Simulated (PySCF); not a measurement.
**Radial density of No⁹⁹⁺ (nobelium, charge +99)**

UHF, [He] 2s1, 2S determinant. Computed with PySCF 2.14 in an even-tempered Gaussian basis (17 s from 99 bohr⁻², ratio 2.2; 8 p from 150 bohr⁻², ratio 2.4; 5 d from 450 bohr⁻², ratio 2.4; 5 f from 670 bohr⁻², ratio 2.4; 4 g from 1000 bohr⁻², ratio 2.4), with the spin-free X2C one-electron Hamiltonian (Gaussian nucleus).

| r (bohr) | 4πr²ρ (e/bohr) | 4πr²(ρα − ρβ) |
| --- | --- | --- |
| 0.0150 | 63.82 | 0.1612 |
| 0.0253 | 26.71 | 11.9814 |
| 0.0425 | 22.74 | 21.8977 |
| 0.0716 | 7.165 | 7.1606 |
| 0.120 | 0.2297 | 0.2297 |
| 0.202 | 0.0001957 | 0.0002 |

Densities and radii are taken from the X2C orbitals without a picture-change correction, which distorts them close to the nucleus.
